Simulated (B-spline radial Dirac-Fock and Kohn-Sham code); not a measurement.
Auger decay of the M4 hole in Md⁷⁺

System: mendelevium as Md⁷⁺, [Rn] 5f8.

The computed values come from an atomic code on a B-spline grid: one-electron (LDA, Dirac) transition rates at Dirac-Fock energies. Kinetic energies are configuration averages from the vacuum level; the two-hole energies are estimated from single-hole states.

```
transition  kinetic energy (eV)  width (meV)  share (%)
   M4-M5O6                127.2          166        3.8
   M4-N1N4               1577.6          121        2.8
   M4-N2N4               1786.2          109        2.5
   M4-N1N6               2066.9         82.0        1.9
   M4-N3N4               2180.8          199        4.6
   M4-N2N6               2272.1         71.6        1.7
   M4-N2N7               2289.3         43.7        1.0
   M4-N4N4               2499.1          189        4.4
   M4-N4N5               2569.2          365        8.4
   M4-N4N6               2993.1          239        5.5
   M4-N4N7               3008.4          277        6.4
   M4-N5N6               3060.3          292        6.8
   M4-N4O3               3342.7         50.7        1.2
   M4-N4O4               3474.9         69.2        1.6
   M4-N6N6               3480.8          291        6.7
   M4-N4O5               3490.6         79.0        1.8
   M4-N6N7               3498.7          825       19.1
   M4-N5O4               3544.5         52.2        1.2
   M4-N6O4               3966.3         37.9        0.9
   M4-N6O5               3982.4         59.4        1.4
   M4-N7O4               3985.0         35.5        0.8
   M4-N6O6               4129.6         41.7        1.0
   M4-N6O7               4132.2         64.9        1.5
   M4-N7O6               4148.4         50.6        1.2
```

The listed channels hold 88 % of the non-radiative rate. Summed by principal shells, of 4.32 eV in all: MNN 74.5 %, MNO 18.7 %, MMO 4.3 %, MOO 1.2 %, MNP 0.8 %, MMP 0.3 %.
